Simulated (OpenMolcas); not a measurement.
# Ionisation energies of actinium

```yaml
Program: OpenMolcas
Basis: ANO-RCC-VDZP [8s7p5d3f1g]
Scalar_Hamiltonian: DKH2, point nucleus
Spin-orbit_coupling: state interaction with AMFI integrals over the reference wave functions, term energies averaged over their components
```

Active shells in each charge state: the valence d, s shells, with orbitals averaged over the low states. Where CASPT2's correlated closed shells are named, they are those of the first ion.

A. CASSCF
B. SS-CASPT2, IPEA 0.25 Eh, imaginary shift 0.1 Eh (closed shells correlated: 6s 6p)
C. SS-CASPT2, IPEA 0.25 Eh, imaginary shift 0.1 Eh (closed shells correlated: 5d 6s 6p)
D. SS-CASPT2, IPEA 0 Eh, imaginary shift 0.1 Eh (closed shells correlated: 6s 6p)

Energies in eV between the lowest computed levels, named as in B; reference values from the NIST Atomic Spectra Database with their kind.

```csv
From,To,A,B,C,D,Spin-orbit share in B,Reference
Ac 6d 7s² ²D_3/2,Ac+ 7s² ¹S₀,4.589,5.240,5.252,5.355,+0.161,5.380 (measured)
Ac+ 7s² ¹S₀,Ac2+ 7s ²S_1/2,10.845,11.511,11.567,11.540,+0.000,11.750 (semi-empirical)
```

Error against the reference values, in %:

```
From       Reference      A     B     C     D
  Ac        measured  -14.7  -2.6  -2.4  -0.5
 Ac+  semi-empirical   -7.7  -2.0  -1.6  -1.8
```

Absolute error against the one measured value: A 0.79 eV, B 0.14 eV, C 0.13 eV, D 0.03 eV. D lies closest.

The lowest level within the active space need not be the ion's true ground level.

The OpenMolcas run behind this took 68 s (wall time) on one thread (processor not recorded). The command was `pymolcas a.inp > a.log`.
